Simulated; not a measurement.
Hf V, configuration [Xe] 4f14.

Calculated with a radial shooting solver on a logarithmic mesh with Libxc functionals: scalar-relativistic Kohn-Sham, MS2 meta-GGA, spin-polarised, spherical densities, finite nucleus; meta-GGA in the generalised Kohn-Sham scheme; Fermi nuclear charge, rms radius 5.347 fm.

Energy parts (hartree):
part                       energy
total                 -15072.8566
kinetic                16511.2401
electron-nucleus      -37078.7759
Hartree                 5800.1360
exchange-correlation    -305.4568

Orbitals (lengths in bohr, moments of r in powers of bohr; r(max) is where P^2 peaks; r(90%) holds 90 % of the orbital's charge):
| orbital | occ. | eigenvalue (hartree) | r(90%) | r(max) |
|---|---|---|---|---|
| 1s | 2 | -2401.803 | 0.0345 | 0.01190 |
| 2s | 2 | -412.3527 | 0.125 | 0.06801 |
| 2p | 6 | -362.0712 | 0.117 | 0.05569 |
| 3s | 2 | -95.32230 | 0.306 | 0.1919 |
| 3p | 6 | -80.24374 | 0.312 | 0.1896 |
| 3d | 10 | -62.43921 | 0.294 | 0.1548 |
| 4s | 2 | -20.50500 | 0.671 | 0.4375 |
| 4p | 6 | -15.55158 | 0.723 | 0.4583 |
| 4d | 10 | -9.15064 | 0.803 | 0.4711 |
| 4f | 14 | -2.12737 | 1.13 | 0.4549 |
| 5s | 2 | -3.96801 | 1.62 | 1.014 |
| 5p | 6 | -2.78635 | 1.89 | 1.151 |
| 5d | 0 | -1.41988 | 2.69 | 1.511 |
| 6s | 0 | -1.27604 | 3.66 | 2.418 |

The highest occupied level is 4f at -57.889 eV. The electron density at the nucleus is 1.282e+06 e/bohr^3 (large components only). Summed over all electrons, <r^2> = 28.75 bohr^2, which gives a Langevin (diamagnetic) susceptibility term of -22.8 x 10^-6 cm^3/mol.

Cost: the calculation behind this took 0.24 s on one thread (processor not recorded).
